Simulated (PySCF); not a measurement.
An unknown is described by computed data only.

Formula: C5H9NOSi.

| Property | Result |
| --- | --- |
| NMR, other nuclei | isotropic shieldings of nuclei other than C and H, by class: 88 (1 N), 326 (1 O), 382 (1 Si) ppm [GIAO PBE0/pcSseg-1] |
| UV, first state | lowest singlet excitation: 6.12 eV (203 nm, f = 0.041) [TDDFT wB97X-D/def2-SVPD] |
| UV, strongest line | among the 8 lowest singlet transitions: S4 at 6.69 eV (185 nm, f = 0.089) [TDDFT wB97X-D/def2-SVPD] |
| Rotational structure | rotational constants A, B, C: 3.954, 1.112, 0.938 GHz [GFN2-xTB] |
| Triplet | lowest triplet excitation (Tamm–Dancoff): 4.34 eV [TDA wB97X-D/def2-SVPD] |
| 13C NMR | chemical shifts (computed TMS as zero) by class: 124.0 (2 C), 117.8 (2 C), 53.3 (1 C) ppm [GIAO PBE0/pcSseg-1] |

Electronic properties: PySCF, gas phase, density fitting. Levels stand in brackets. One conformer (not necessarily the lowest) at the GFN2-xTB geometry, without solvent, vibrations or thermal averaging. NMR values are class means; diastereotopic atoms form classes of their own.

Q: Propose a structure and show how it fits.

A: Numbering: `[CH3:1][O:2][SiH2:3][n:4]1[cH:5][cH:6][cH:7][cH:8]1`. Its formula, C5H9NOSi, gives 3 degrees of unsaturation: 1 ring and 2 π bonds in the structure found (Kekulé form). 5 carbons fall into 3 classes; from least to most shielded: aromatic CH next to a ring nitrogen [C5/C8] (124.0 ppm, 2 C), aromatic CH carbon [C6/C7] (117.8 ppm, 2 C), methoxy carbon [C1] (53.3 ppm). The other shieldings belong to: 88 ppm, pyrrole-type nitrogen [N4]; 326 ppm, silyl ether oxygen [O2]; 382 ppm, oxygen-bound silicon [Si3]. The optimised geometry has point group C1 and is an asymmetric top. Structure: `c1ccn([SiH2]OC)c1`. Computed isomers that give other values at the same levels: `C=C1CN[Si@H]1C(C)=O` (13C chemical shifts (computed TMS as zero) by class: 245.4 (1 C), 160.6 (1 C), 130.0 (1 C), 60.2 (1 C), 39.3 (1 C) ppm); `[SiH3]CCc1ncco1` (13C chemical shifts (computed TMS as zero) by class: 170.8 (1 C), 142.8 (1 C), 136.3 (1 C), 29.6 (1 C), 12.3 (1 C) ppm); `NC(=O)C1=C[C@@H]([SiH3])C1` (13C chemical shifts (computed TMS as zero) by class: 162.5 (1 C), 157.9 (1 C), 143.7 (1 C), 33.6 (1 C), 25.5 (1 C) ppm). The assignments are read from this structure; whether some other isomer fits the data as well wasn't checked.

Shape of the structure used: `[CH3:1][O:2][SiH2:3][n:4]1[cH:5][cH:6][cH:7][cH:8]1`: C1–O2–Si3–N4 61°, O2–Si3–N4–C5 24°.

Wall times with 17 atoms in the input: PBE0/pcSseg-1 NMR shielding (4 runs), 32 to 70 s each; TDDFT wB97X-D/def2-SVPD, 1.7 min. They ran on one thread of Arm Neoverse N1 or Arm Neoverse V1. Each time covers all that its run computed. The hosts were shared with other jobs.
